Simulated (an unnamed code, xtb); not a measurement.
One start relaxed at several levels (xtb for GFN2-xTB, else the unnamed code in def2-TZVP; the unnamed code runs unrestricted): Al(OSiH3)2, reference geometry (rough xTB geometry).

```xyz
11

Al     0.5082    -0.1225    -0.0844
O      0.4007    -0.4371     1.5669
Si     0.2805    -0.7864     3.1644
H      1.4264    -0.1553     3.8197
H      0.3211    -2.2420     3.2629
H     -0.9934    -0.2337     3.6246
O      0.0640     0.3806    -1.6356
Si    -0.4129     0.8150    -3.1430
H      0.0060    -0.2619    -4.0372
H      0.2657     2.0752    -3.4433
H     -1.8662     0.9683    -3.0951
```
Charge 0, spin multiplicity 2.

Bonds are judged by distance (1.2 times the sum of covalent radii, 1.32 for bridging hydrogen, 1.5 where pieces are held stiffly; atoms across a flat four-ring of two O, N, S or halogen bridges, and doubly bridged s-block atoms, are not joined).

The multiplicity alone is fixed; the levels may sit in different spatial states.

```csv
level,first stationary point,lowering from it (kcal/mol),final structure,point group,Al–O bonds (Å),O–Si bonds (Å),Si–H bonds (Å),lowest mode (cm⁻¹),"rough cost (core-s, shared machine)"
GFN2-xTB,very flat minimum (lowest mode 7i cm⁻¹; its symmetry is not resolved),0.0,"same bonds, bent, 159°",C1,1.689,1.641,1.463,7i,-
PBE,very flat minimum (lowest mode 9 cm⁻¹; its symmetry is not resolved),0.0,"same bonds, bent, 120°",C2v,1.701,1.646,1.495 to 1.498,9,900
PBE0,minimum,0.0,"same bonds, bent, 120°",[?],[?],[?],[?],20,2000
```

Question: Estimate the withheld PBE0 entries.

Answer: 
- PBE0, point group: C2
- PBE0, Al–O bonds (Å): 1.682 to 1.683
- PBE0, O–Si bonds (Å): 1.627
- PBE0, Si–H bonds (Å): 1.487 to 1.488

GFN2-xTB: This xTB method has no spin polarisation; the multiplicity only sets the occupations.
PBE, PBE0: At the end point <S²> = 0.75.
